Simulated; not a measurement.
CH$_{5}$GaSSe, SMILES `S[CH]([GaH2])[SeH]` at its PBE0-D4/def2-TZVP geometry, where that method's forces vanish. Total charge 0; spin multiplicity 1.

```xyz
9

S     1.1810    1.3287   -0.2275
C     0.4859   -0.3430   -0.6220
Ga   -1.2782    0.4595   -0.2221
Se    1.2504   -1.8318    0.3291
H     1.1774    1.1828    1.1076
H     0.6901   -0.4838   -1.6820
H    -2.0819    1.1096   -1.3894
H    -1.6878    0.3984    1.2872
H     0.2630   -1.8204    1.4190
```

**Question.** What forces (eV/Å) does ωB97M-V/def2-TZVPP give on these atoms? (Best estimate.)

**Answer.** Computed: 
```
S1   0.082  0.041  0.122
C2  -0.070 -0.016 -0.161
Ga3 -0.091  0.001  0.010
Se4 -0.060  0.004  0.127
H5   0.002  0.003 -0.094
H6  -0.032  0.020  0.097
H7   0.065 -0.055  0.104
H8   0.029  0.005 -0.122
H9   0.075 -0.004 -0.083
```

Wall-clock times of runs on this molecule (9 atoms): PBE0-D4/def2-TZVPP single point, 4.7 s; PBE0-D4/def2-TZVP vibrational analysis, 3.4 min. They ran on 4 threads of Arm Neoverse V1. The hosts were shared with other jobs. The program was a development build.
